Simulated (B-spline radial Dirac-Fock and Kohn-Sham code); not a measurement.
**Ionisation of each subshell: Am⁸⁹⁺**

System: the Am⁸⁹⁺ ion in the configuration [He] 2s2 2p2; nuclear rms radius 5.9048 fm (A = 243).

Input file task.json (cfg lists n, l and occupation; rrms is the nuclear radius in fm):

```json
{"items": [{
  "Z": 95,
  "q": 89,
  "cfg": [[1, 0, 2], [2, 0, 2], [2, 1, 2]],
  "A": 243,
  "rrms": 5.9048,
  "do": ["binding"]
}]}
```

Run with: `python xray_run.py task.json out`

These are calculated numbers from a radial finite-basis atomic code; the model is multi-electron Dirac-Fock with separately optimised hole states, Breit and Lamb-shift corrections added in first order. Correlation and solid-state effects are left out. Energies are counted from the vacuum level.

All terms are in eV, carry their sign (relaxation lowers the binding energy) and add up to the binding energy; ⟨r⟩ is the mean radius of the orbital in the initial state.

```
subshell  −ε (Koopmans)  relaxation    Gaunt  retardation      QED  binding energy  ⟨r⟩ (bohr)
      1s       137731.8      -14.73  -461.62        19.71  -291.01        136984.1       0.013
      2s        34275.2       -1.41   -57.80         4.55   -52.70         34167.9       0.052
      2p        30650.9       -1.50   -66.30        15.50    -7.86         30590.8       0.052
```

For the deepest level, K (1s), the Breit terms make up -0.323 % of the binding energy, QED -0.212 % and orbital relaxation -0.011 %.

Going to the tabulated ground configuration of the next ion removes an electron from L2,3 (2p), computed at 30590.8 eV. NIST lists 33700 ± 300 eV as the ionisation energy of this species (theoretical), +3109.25 eV from the computed value. Where a p, d or f shell is open in either ion the computed value averages over both j values and all terms, while the table refers to the lowest levels; that difference holds spin-orbit splitting (largest in heavy or highly charged ions), term energies where several electrons share open shells, and correlation, and it can reach 10 % or more.
